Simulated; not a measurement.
A set of 12 reactions (substitution), with CCSD(T)/CBS values in kJ/mol:

```csv
reaction,ΔE
`O=CCCl` + H₂Te → `ClC[TeH]` + `C=O`,30.6
`N#Cc1ccc[nH]1` + `OCF` → `N#COCF` + `c1cc[nH]c1`,103.2
`BCOC(F)F` + `OC(F)CF` → `FCC(F)OC(F)F` + `BCO`,15.7
`O[SiH2]C[Si](O)(Cl)Cl` + H₂S → `O[SiH2]CS` + `O[SiH](Cl)Cl`,84.0
`CC1=CC(C(F)(F)F)=[O+][Ti-]([F])([F])([F])[O]1` + `[CH3][Ga]([CH3])[OH]` → `CC1=CC(C(F)(F)F)=[O+][Ga-]([CH3])([CH3])[O]1` + `[OH][Ti]([F])([F])[F]`,-47.1
`[CH3][AlH][OH]` + `C#C[SeH]` → `C#C[Se]C` + `[OH][AlH2]`,38.9
`COCN` + `C#CNC` → `C#CN(C)CN` + CH₃OH,-11.4
`COC(C)(C)C` + `O[SiH2][SiH](O)F` → `CO[SiH2][SiH](O)F` + `CC(C)(C)O`,6.1
`OC(F)(Cl)Br` + H–F → `OC(F)(F)Cl` + HBr,-26.3
`CB(C)[SiH3]` + `N[Si](O)(F)Cl` → `CO[Si](N)(F)Cl` + `CB[SiH3]`,105.5
`C=[CH][AlH][CH3]` + `C=C(N)S` → `C=CNC(=C)S` + `[CH3][AlH2]`,47.8
`CSC(=O)CCl` + H–F → `FCCl` + `CSC=O`,64.0
```

Gas-phase electronic energies from the program, PBE0-D4/def2-TZVP geometries. CCSD(T)/CBS is the MP2 limit (def2-TZVPP, def2-QZVPP) plus CCSD(T) − MP2 in def2-TZVPP, frozen cores. This one scheme is used for every species. Functionals use def2-TZVPP. B3LYP here is the variant with VWN-RPA as its local correlation; programs differ in this. Elements past krypton have def2 core potentials. For Br, Ga, Se, Te, Ti outer-core shells are correlated without core-valence functions, which leaves a few kJ/mol of doubt a bond. Scalar relativity is left out up to krypton. Each species was taken in one conformer, which may not be the lowest. Close contacts that the SMILES don't draw, and that count in the energies: O···B 1.68 Å in `BCO`.

Task: Give the mean, mean absolute and largest difference (level minus CCSD(T)/CBS, kJ/mol) for: PBE-D4, r2SCAN-D4, PBE0-D4, B3LYP-D4, ωB97X-V, ωB97M-V, r2SCAN, B3LYP, HF/def2-TZVPP, SCS-MP2/def2-TZVPP, HF/def2-QZVPP, MP2/def2-QZVPP, HF/CBS(def2), MP2/CBS(def2). (An estimate is asked.)

Result: The calculation gave: 
```tsv
level	mean	mean absolute	largest
PBE-D4	-3.3	5.8	-17.4
r2SCAN-D4	-2.3	6.7	-15.9
PBE0-D4	-2.8	5.7	-15.1
B3LYP-D4	-3.6	6.7	-15.7
ωB97X-V	-4.8	7.9	-17.5
ωB97M-V	-2.7	6.3	-14.5
r2SCAN	-2.6	6.8	-18.1
B3LYP	-5.2	10.2	-27.9
HF/def2-TZVPP	-7.5	16.9	-42.5
SCS-MP2/def2-TZVPP	-3.9	4.2	-19.9
HF/def2-QZVPP	-7.5	16.9	-41.9
MP2/def2-QZVPP	0.2	5.5	-13.4
HF/CBS(def2)	-7.5	16.9	-41.8
MP2/CBS(def2)	1.2	5.8	12.3
```

The largest T1 diagnostic in the set is 0.023, for `[OH][Ti]([F])([F])[F]` (customary mark 0.02).

CCSD(T)/CBS is a level of theory with its own doubt, and the functionals carry their triple-zeta basis error, so these figures describe this set and don't rank the functionals.

Wall-clock times of runs on species here (2 to 23 atoms): PBE-D4/def2-TZVPP single point (47 runs), 0.2 to 4.4 s each on 2 to 11 threads, plus one NVIDIA H100 GPU for 6 of the runs; wB97X-V/def2-TZVPP single point (47 runs), 0.4 to 13 s each on 2 to 11 threads, plus one NVIDIA H100 GPU for 6 of the runs; MP2/def2-QZVPP single point (35 runs), 4.3 to 50 s each on 2 to 11 threads, plus one NVIDIA H100 GPU for 6 of the runs; PBE0-D4/def2-TZVP vibrational analysis (36 runs), 1.2 s to 3.5 min each on 2 to 4 threads. They ran on various AMD EPYC, Arm Neoverse and Intel Xeon processors (where recorded). Some hosts and some GPUs were shared, and the program was a development build.
